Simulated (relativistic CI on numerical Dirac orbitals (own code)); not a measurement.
**Cm19+: q coefficients and field-shift factors**

Computed by Dirac-Coulomb-Breit CI, orbitals from a KLI potential per configuration, derivatives by finite differences, unscaled Slater integrals, QED left out (own radial code, finite nucleus).

Configuration list (outside the closed core [Kr] 4d10 4f14): 5s2 5p6 5d9, 5s2 5p6 5d8 5f, 5s2 5p5 5d10, 5s2 5p6 5d8 6s, 5s 5p6 5d10, 5s2 5p6 5d8 6p, 5s2 5p5 5d9 5f, 5s2 5p6 5d7 6s2. Levels of other configurations are missing.

With x = (α/α₀)² − 1 an excitation energy changes as ω = ω₀ + qx; K = 2q/ω₀ is the relative enhancement. Terms are leading LS components, so labels can repeat. The field-shift factor is F = δν/δ⟨r²⟩ for the transition from the lowest level.

Lowest level 5s2 5p6 5d9 2D_5/2.

| Level | ω₀ (cm⁻¹) | q (cm⁻¹) | K | F (GHz/fm²) |
| --- | --- | --- | --- | --- |
| 5s2 5p6 5d9 2D_3/2 | 101624 | 102000 | 2.01 | 13.7 |
| 5s2 5p6 5d8 6s 4F_9/2 | 882771 | -489100 | -1.11 | 1740 |
| 5s2 5p6 5d8 6s 2F_7/2 | 896278 | -480500 | -1.07 | 1710 |
| 5s2 5p6 5d8 6s 2D_5/2 | 903923 | -488500 | -1.08 | 1730 |
| 5s2 5p6 5d8 6s 2D_3/2 | 909798 | -483500 | -1.06 | 1720 |
| 5s2 5p6 5d8 6s 4P_1/2 | 943453 | -481700 | -1.02 | 1730 |
| 5s2 5p5 5d10 2P°_3/2 | 981925 | 95370 | 0.194 | 69.1 |
| 5s2 5p6 5d8 6s 4F_7/2 | 983792 | -387400 | -0.788 | 1750 |
| 5s2 5p6 5d8 6s 4F_5/2 | 985219 | -386100 | -0.784 | 1750 |
| 5s2 5p6 5d8 6s 4P_3/2 | 1001913 | -387800 | -0.774 | 1760 |
| 5s2 5p6 5d8 6s 4P_5/2 | 1003542 | -384300 | -0.766 | 1740 |
| 5s2 5p6 5d8 5f 4F°_5/2 | 1007337 | -14680 | -0.0291 | 68.8 |
| 5s2 5p6 5d8 5f 4F°_7/2 | 1012024 | -11010 | -0.0218 | 70.1 |

At this charge energies of transitions that change n are usually good to better than 1 %, and those within a shell (Δn = 0) to a few per cent.
